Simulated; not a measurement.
Consider the formal exchange of groups at the Si–C bond: `CC(F)=C=C[SiH3]` + `C[O][Al]([SH])[SH]` → `[SiH3][O][Al]([SH])[SH]` + `CC=C=C(C)F`.

Isolated molecules relaxed with PBE0-D4/def2-TZVP; ΔE leaves out vibrations. CCSD(T)/CBS adds triple-zeta CCSD(T) − MP2 to the extrapolated MP2 energy (def2 sets, frozen cores). DFT in def2-TZVPP. B3LYP here is the variant with VWN-RPA as its local correlation; programs differ in this. Each species was taken in one conformer, which may not be the lowest.

```
             level  ΔE (kcal/mol)  difference from CCSD(T)/CBS
            PBE-D4          -37.2                          4.2
         r2SCAN-D4          -40.2                          1.2
           PBE0-D4          -39.0                          2.4
           ωB97X-V          -39.8                          1.6
           ωB97M-V          -40.3                          1.1
               PBE          -37.3                          4.1
             B3LYP          -40.2                          1.2
     HF/def2-TZVPP          -43.6                         -2.2
SCS-MP2/def2-TZVPP          -42.0                         -0.6
CCSD(T)/def2-TZVPP          -40.9                          0.5
     HF/def2-QZVPP          -44.0                         -2.6
    MP2/def2-QZVPP          -42.7                         -1.3
SCS-MP2/def2-QZVPP          -42.5                         -1.1
      HF/CBS(def2)          -44.0                         -2.6
     MP2/CBS(def2)          -42.8                         -1.4
    CCSD/CBS(def2)          -42.1                         -0.7
       CCSD(T)/CBS          -41.4                            0
```

Largest T1 diagnostic among the species: 0.012.

In def2-TZVPP, CCSD(T) changes the Hartree–Fock value by +2.7 kcal/mol (the triples alone add +0.6 kcal/mol) and MP2 changes it by +1.3 kcal/mol. From PBE to PBE0 (25 % exact exchange), in def2-TZVPP and without D4, ΔE moves by −1.8 kcal/mol.

CCSD(T)/CBS has its own doubt, a few kJ/mol and more with outer-core shells, so smaller differences from it don't rank the levels.

Wall times of runs on species here (10 to 13 atoms): PBE-D4/def2-TZVPP single point (4 runs), 2.2 to 3.8 s each on 2 to 4 threads; wB97X-V/def2-TZVPP single point (4 runs), 6 to 11 s each on 2 to 4 threads; MP2/def2-QZVPP single point (4 runs), 5.5 to 35 s each on 2 to 4 threads, plus one NVIDIA H100 GPU for one of the runs; CCSD(T)/def2-TZVPP single point (4 runs), 7.5 s to 7.3 min each on 2 to 4 threads, plus one NVIDIA H100 GPU for one of the runs. They ran on various AMD EPYC, Arm Neoverse and Intel Xeon processors (where recorded). Some hosts and some GPUs were shared with other jobs. The program was a development build.
